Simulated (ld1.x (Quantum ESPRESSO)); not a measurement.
**Configuration tests for einsteinium (ultrasoft)**

ld1.x (Quantum ESPRESSO) 7.5 input, shortened:

```
&input
   title='Es', zed=99., rel=1, dft='PZ', iswitch=3,
   config='[Rn] 5f11 6d0 7s1.5 7p0'
 /
 &inputp
   pseudotype=3, tm=.true., lloc=-1, rcloc=1.90,
   nlcc=.false.,
   which_augfun='PSQ', rmatch_augfun_nc=.true.
 /
8
7S  1  0   1.50   0.00  2.70  3.55  0.0
7S  1  0   0.00   3.40  2.70  3.55  0.0
6P  2  1   6.00   0.00  2.25  2.80  0.0
7P  3  1   0.00   0.00  2.25  2.80  0.0
6D  3  2   0.00   0.00  2.60  2.90  0.0
6D  3  2   0.00   0.35  2.60  2.90  0.0
5F  4  3  11.00   0.00  1.45  1.65  0.0
5F  4  3   0.00   1.05  1.45  1.65  0.0
 &test
   configts(1)='5f11 6p6 6d0 7s1.5 7p0'
 /
```

Energies are relative to the spin-unpolarised reference configuration 5f11 6p6 6d0 7s1.5 7p0; without spin polarisation the order of configurations can differ from experiment. Not all tests gave a result: test run stopped at test 4 of 9 (negative rho). The frozen-core shift is the all-electron ΔE with the core orbitals held at their reference shape minus the fully relaxed ΔE.

Its overlap operator is not positive definite in a basis up to 400 Ry (lowest eigenvalue s -0.09, p -0.24), so the file is unfit for use: the generalised eigenproblem breaks down once the basis is large enough, and its test numbers describe a broken file.

| valence configuration | charge | ΔE all-electron (eV) | error AE − PS (meV) | frozen-core shift (meV) |
| --- | --- | --- | --- | --- |
| 5f11 6p6 6d0 7s2 7p0 | 0 | -2.773 | +2.3 | -2.3 |
| 5f11 6p6 6d0 7s1 7p0 | +1 | 4.164 | -3.1 | +3.4 |
| 5f11 6p6 6d0 7s0 7p0 | +2 | 16.909 | -11 | +14 |

Levels in the configuration 5f11 6p6 6d0 7s0 7p0:

```
level  all-electron (eV)  pseudo (eV)
   5f            -19.284      -19.274
   6p            -39.371      -39.356
```

A variational frozen-core shift is positive and of second order in the change. This column holds negative values, so the frozen-core run of ld1.x carries numerical noise or an error of first order here, and the column gives no more than the rough size of the effect.

The ghost test of this file was not conclusive.

The run behind this took 4.4 s of wall time on one thread (processor not recorded).
